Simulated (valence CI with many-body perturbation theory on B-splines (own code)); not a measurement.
# Rf XXII: M1 decay

Level of theory: configuration interaction combined with many-body perturbation theory (CI+MBPT): five valence electrons over a frozen Dirac-Fock core [Xe] 4f14 5d10, a basis of 7 s, 7 p, 7 d, 7 f, 4 g, 2 h functions for each j, with the one-electron correlation potential Σ1, the two-electron term Σ2, the three-electron term Σ3, Breit, model QED; selected CI, second order for the rest, scaled by the run's own slope (own B-spline code, finite nucleus).

No measured spectrum was set against this ion. As an estimate, terms of the open shell hold to a few per cent of their energy, and close levels can change places. Among the levels kept, up to 1100 cm⁻¹ of a level comes from second order outside the variational space, and about a tenth of that is noise between levels of different J, which matters for small intervals. The start configuration was taken from a lighter ion of the sequence.

Lines 51 to 100 of 120 in falling wavelength, among levels below 34.343 eV, chosen from the decays that carry over 1 % of a level's rate. Wavelengths and rates use the calculated energies, so an error of 2000 cm⁻¹ moves a line at 298.6 nm by 6 % and its rate by three times that or more. Weak lines are less certain than strong ones. Lines between different terms over intervals too small for the method are left out, as are lines whose strength nearly cancels. Where a level lies close to another of its J and parity, the split of strength between their lines is uncertain.

Levels are named by their leading jj configuration (3d3/2^4 stands for four electrons in 3d with j = 3/2), which in mixed levels can hold well under half, so a name can repeat and another be missing. Letters in brackets count levels of one name in rising energy.

```tsv
λ vac (nm)	Upper	Lower	Type	A (s⁻¹)	Branch %
298.6	(5f7/2^3 6s^2) J=15/2	(5f5/2 5f7/2^2 6s^2) J=15/2	M1	4.69e+02	26.9
297.3	(5f5/2^2 5f7/2 6s^2) J=5/2 [b]	(5f5/2^3 6s^2) J=5/2	M1	2.90e+02	48.9
292.7	(5f7/2^3 6s^2) J=9/2	(5f5/2 5f7/2^2 6s^2) J=7/2 [a]	M1	4.78e+02	35.3
283.0	(5f5/2 5f7/2^2 6s^2) J=7/2 [a]	(5f5/2^2 5f7/2 6s^2) J=5/2 [a]	M1	8.59e+02	71.5
281.4	(5f5/2 5f7/2^2 6s^2) J=5/2 [a]	(5f5/2^2 5f7/2 6s^2) J=7/2 [b]	M1	1.08e+02	12.2
275.3	(5f5/2 5f7/2^2 6s^2) J=13/2 [b]	(5f5/2^2 5f7/2 6s^2) J=11/2 [b]	M1	1.81e+02	35.4
275.1	(5f7/2^3 6s^2) J=9/2	(5f5/2 5f7/2^2 6s^2) J=9/2 [a]	M1	2.78e+02	20.5
271.8	(5f5/2^2 5f7/2 6s^2) J=11/2 [b]	(5f5/2^2 5f7/2 6s^2) J=11/2 [a]	M1	3.30e+01	26.8
270.8	(5f5/2 5f7/2^2 6s^2) J=15/2	(5f5/2^2 5f7/2 6s^2) J=13/2	M1	4.58e+02	61.7
261.0	(5f5/2 5f7/2^2 6s^2) J=9/2 [b]	(5f5/2^2 5f7/2 6s^2) J=7/2 [b]	M1	6.79e+02	67.2
260.8	(5f5/2 5f7/2^2 6s^2) J=3/2 [b]	(5f5/2^2 5f7/2 6s^2) J=5/2 [b]	M1	1.80e+02	11.1
259.2	(5f5/2 5f7/2^2 6s^2) J=3/2 [b]	(5f5/2^2 5f7/2 6s^2) J=1/2	M1	6.80e+02	41.9
259.1	(5f5/2 5f7/2^2 6s^2) J=3/2 [a]	(5f5/2^2 5f7/2 6s^2) J=5/2 [a]	M1	1.58e+02	12.3
258.7	(5f5/2 5f7/2^2 6s^2) J=3/2 [b]	(5f5/2^2 5f7/2 6s^2) J=3/2 [b]	M1	4.17e+02	25.7
258.0	(5f5/2 5f7/2^2 6s^2) J=3/2 [a]	(5f5/2^2 5f7/2 6s^2) J=3/2 [a]	M1	1.04e+03	81.7
256.5	(5f5/2 5f7/2^2 6s^2) J=7/2 [b]	(5f5/2^2 5f7/2 6s^2) J=7/2 [b]	M1	5.54e+01	12.2
254.6	(5f5/2 5f7/2^2 6s^2) J=11/2 [a]	(5f5/2^2 5f7/2 6s^2) J=13/2	M1	8.32e+01	10.3
254.1	(5f5/2 5f7/2^2 6s^2) J=9/2 [a]	(5f5/2^2 5f7/2 6s^2) J=9/2 [a]	M1	7.99e+02	57.9
248.9	(5f5/2 5f7/2^2 6s^2) J=7/2 [c]	(5f5/2 5f7/2^2 6s^2) J=7/2 [a]	M1	3.14e+01	4.4
244.6	(5f5/2^2 5f7/2 6s^2) J=9/2 [b]	(5f5/2^2 5f7/2 6s^2) J=11/2 [a]	M1	1.48e+01	8.2
240.7	(5f5/2 5f7/2^2 6s^2) J=7/2 [a]	(5f5/2^2 5f7/2 6s^2) J=9/2 [a]	M1	1.41e+01	1.2
235.2	(5f5/2 5f7/2^2 6s^2) J=13/2 [a]	(5f5/2^2 5f7/2 6s^2) J=11/2 [a]	M1	1.40e+03	91.6
232.5	(5f5/2^2 5f7/2 6s^2) J=9/2 [a]	(5f5/2^3 6s^2) J=9/2	M1	6.54e+02	97.9
231.8	(5f5/2 5f7/2^2 6s^2) J=5/2 [a]	(5f5/2^2 5f7/2 6s^2) J=7/2 [a]	M1	2.85e+02	32.1
229.7	(5f5/2 5f7/2^2 6s^2) J=5/2 [b]	(5f5/2^2 5f7/2 6s^2) J=5/2 [b]	M1	7.98e+02	36.3
228.1	(5f5/2 5f7/2^2 6s^2) J=5/2 [b]	(5f5/2^2 5f7/2 6s^2) J=3/2 [b]	M1	3.98e+02	18.1
228.0	(5f5/2 5f7/2^2 6s^2) J=11/2 [a]	(5f5/2^2 5f7/2 6s^2) J=9/2 [a]	M1	5.01e+02	61.8
225.1	(5f5/2 5f7/2^2 6s^2) J=13/2 [b]	(5f5/2^2 5f7/2 6s^2) J=15/2	M1	8.54e+01	16.7
221.4	(5f7/2^3 6s^2) J=15/2	(5f5/2 5f7/2^2 6s^2) J=13/2 [a]	M1	1.22e+03	69.8
220.9	(5f5/2 5f7/2^2 6s^2) J=5/2 [a]	(5f5/2^2 5f7/2 6s^2) J=5/2 [a]	M1	1.11e+02	12.5
220.1	(5f5/2 5f7/2^2 6s^2) J=5/2 [a]	(5f5/2^2 5f7/2 6s^2) J=3/2 [a]	M1	2.73e+02	30.8
217.8	(5f5/2 5f7/2^2 6s^2) J=9/2 [b]	(5f5/2^2 5f7/2 6s^2) J=7/2 [a]	M1	3.81e+01	3.8
214.7	(5f5/2 5f7/2^2 6s^2) J=7/2 [b]	(5f5/2^2 5f7/2 6s^2) J=7/2 [a]	M1	1.03e+01	2.3
214.4	(5f5/2^2 5f7/2 6s^2) J=3/2 [b]	(5f5/2^3 6s^2) J=3/2	M1	2.56e+01	9.1
214.1	(5f5/2^2 5f7/2 6s^2) J=1/2	(5f5/2^3 6s^2) J=3/2	M1	5.20e+02	94.4
213.0	(5f5/2^2 5f7/2 6s^2) J=5/2 [b]	(5f5/2^3 6s^2) J=3/2	M1	2.83e+02	47.7
210.5	(5f7/2^3 6s^2) J=9/2	(5f5/2^2 5f7/2 6s^2) J=9/2 [b]	M1	2.22e+02	16.4
209.1	(5f5/2 5f7/2^2 6s^2) J=17/2	(5f5/2^2 5f7/2 6s^2) J=15/2	M1	3.81e+02	84.2
199.2	(5f5/2 5f7/2^2 6s^2) J=1/2	(5f5/2^2 5f7/2 6s^2) J=3/2 [a]	M1	1.09e+02	14.5
194.8	(5f5/2^2 5f7/2 6s^2) J=7/2 [a]	(5f5/2^3 6s^2) J=9/2	M1	1.39e+02	92.7
193.8	(5f7/2^3 6s^2) J=9/2	(5f5/2^2 5f7/2 6s^2) J=11/2 [b]	M1	1.93e+02	14.2
193.4	(5f5/2 5f7/2^2 6s^2) J=5/2 [b]	(5f5/2^2 5f7/2 6s^2) J=7/2 [b]	M1	3.99e+02	18.1
192.3	(5f5/2 5f7/2^2 6s^2) J=11/2 [b]	(5f5/2^2 5f7/2 6s^2) J=13/2	M1	7.51e+01	11.0
192.1	(5f5/2 5f7/2^2 6s^2) J=9/2 [a]	(5f5/2^2 5f7/2 6s^2) J=11/2 [a]	M1	1.91e+02	13.8
179.1	(5f5/2 5f7/2^2 6s^2) J=13/2 [b]	(5f5/2^2 5f7/2 6s^2) J=13/2	M1	1.78e+02	34.9
177.8	(5f5/2 5f7/2^2 6s^2) J=3/2 [b]	(5f5/2^2 5f7/2 6s^2) J=5/2 [a]	M1	2.90e+02	17.9
176.8	(5f5/2 5f7/2^2 6s^2) J=11/2 [a]	(5f5/2^2 5f7/2 6s^2) J=11/2 [a]	M1	1.85e+02	22.9
176.7	(5f5/2 5f7/2^2 6s^2) J=11/2 [b]	(5f5/2^2 5f7/2 6s^2) J=9/2 [a]	M1	3.72e+01	5.4
173.9	(5f5/2 5f7/2^2 6s^2) J=7/2 [d]	(5f5/2^2 5f7/2 6s^2) J=9/2 [b]	M1	5.45e+02	59.7
173.6	(5f5/2 5f7/2^2 6s^2) J=7/2 [c]	(5f5/2^2 5f7/2 6s^2) J=5/2 [b]	M1	4.03e+02	55.9
```

Time and hardware: the calculation behind this took 29 min of wall time on one thread of Intel Xeon at 2.3 GHz. The host was shared, so the time is rough.
